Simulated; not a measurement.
Values are calculated unless marked as measured or tabulated.
S3+, 13 electrons, occupied as [Ne] 3s2 3p1 (the NIST ground configuration).

Level of theory: Dirac Kohn-Sham, PBE, spin-unpolarised, spherical densities, point nucleus; open shells are shared between the two j in proportion to 2j + 1 (a radial shooting solver on a logarithmic mesh with Libxc functionals).

Energy parts (eV):
| part | energy |
|---|---|
| total | -10790.524 |
| kinetic | 10840.672 |
| electron-nucleus | -25212.867 |
| Hartree | 4244.488 |
| exchange-correlation | -662.817 |

Orbitals (lengths in bohr, moments of r in powers of bohr; <r^-3> diverges for s and p1/2):
orbital      occ.  eigenvalue (eV)      <r^4>   <1/r>  <r^-3>  small-component weight
1s1/2           2        -2448.913  0.0004122   15.66       -                3.23e-03
2s1/2           2        -253.3615     0.1336   3.075       -                4.94e-04
2p1/2           2        -199.1570     0.1250   2.981       -                4.73e-04
2p3/2           4        -197.8858     0.1273   2.961   81.10                4.70e-04
3s1/2           2         -52.2397      10.87  0.9086       -                9.27e-05
3p1/2    0.333333         -40.3616      16.47  0.8148       -                7.84e-05
3p3/2    0.666667         -40.2282      16.65  0.8117   8.557                7.81e-05
3d3/2           0         -24.0497      40.24  0.6105  0.5162                4.54e-05
3d5/2           0         -24.0424      40.29  0.6102  0.5145                4.54e-05
4s1/2           0         -19.1373      260.9  0.3953       -                3.07e-05

The highest occupied level is 3p3/2 at -40.228 eV. For comparison, the ionisation energy in NIST's Atomic Spectra Database is 47.22 eV (semi-empirical). In exact Kohn-Sham theory the highest level is minus the ionisation energy, but local and semilocal functionals leave it too shallow, through self-interaction and a potential that decays too fast; potentials with the right tail come closer. The density falls to 0.001 e/bohr^3 at r = 3.11 bohr. Summed over all electrons, <r^2> = 10.51 bohr^2, which gives a Langevin (diamagnetic) susceptibility term of -8.32 x 10^-6 cm^3/mol.

Beside tabulated values, note that spin-unpolarised runs miss the spin-polarisation part of the exchange energy of open shells.

Time and hardware: the run behind this took 0.08 s of wall time on one thread (processor not recorded).
